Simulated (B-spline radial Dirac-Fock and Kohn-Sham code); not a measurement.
## Atomic dubnium: differential elastic cross section for electrons at 919 eV

Model: relativistic (Dirac) partial waves in the static field of the Dirac-Fock atom with Furness-McCarthy exchange, without polarisation or absorption potentials. Program: a B-spline atomic structure program.

```
θ (°)  dσ/dΩ (Å²/sr)  Sherman function
    0           58.0             0.000
   10           5.93             0.005
   20          0.875             0.009
   30          0.259            -0.064
   40          0.105            -0.064
   50          0.131             0.134
   60         0.0955             0.230
   70         0.0130             0.351
   80         0.0284            -0.369
   90          0.102            -0.084
  100         0.0899             0.002
  110         0.0167             0.023
  120         0.0203            -0.392
  130         0.0878            -0.151
  140         0.0805            -0.119
  150        0.00801            -0.241
  160         0.0425             0.059
  170          0.217             0.011
  180          0.323             0.000
```

**Question.** What integrated cross sections go with this distribution?

**Answer.** The total elastic cross section is 3.47 Å², the first transport cross section 0.823 Å² and the second, weighted with (3/2) sin²θ, 0.930 Å². The mean deflection is ⟨1 − cos θ⟩ = 0.238, and 11 % of the collisions scatter beyond 90°.

On this grid of angles the cross section has minima near 40°, 70°, 110°, 150°, from interference among the few low partial waves with large phase shifts.

Values without a named source are computed, but for edge energies of neutral atoms, which are taken from tables.
